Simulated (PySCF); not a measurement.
These 2 structures share the formula C2H8SSi. Computed with PySCF 2.14.0, PBE0-D3(BJ)/def2-SVP geometry optimisation, gas phase. Energies are electronic, without zero-point or thermal terms, for one conformer each. No frequencies were run at this level. Point groups hold within 0.08 Å.

Question: Order them by energy at this level, lowest first, and give relative energies in kcal/mol.
A. `[CH3:1][S:2][CH2:3][SiH3:4]` with C1–S2–C3–Si4 179°
B. `[CH3:1][CH2:2][SiH2:3][SH:4]` with C1–C2–Si3–S4 179°, C2–Si3–S4–H 65°

Answer: B (0.0), A (28.4).

As drawn, the lower has an S–H bond, which the higher lacks.

```json
{"SMILES": "CC[SiH2]S", "E (Eh)": "-768.11417", "E rel (kcal/mol)": "0.0", "dipole (D)": "1.89", "point group": "–", "A, B, C (MHz)": "13948, 1792, 1668"}
{"SMILES": "CSC[SiH3]", "E (Eh)": "-768.06889", "E rel (kcal/mol)": "28.4", "dipole (D)": "1.83", "point group": "Cs", "A, B, C (MHz)": "14866, 1880, 1741"}
```

Time and hardware: of two timed runs behind this (PBE0-D3(BJ)/def2-SVP geometry optimisation; inputs of 12 atoms), the shorter took 10 s of wall time and the longer 20 s, on one thread of Arm Neoverse V1. The hosts were shared with other jobs.
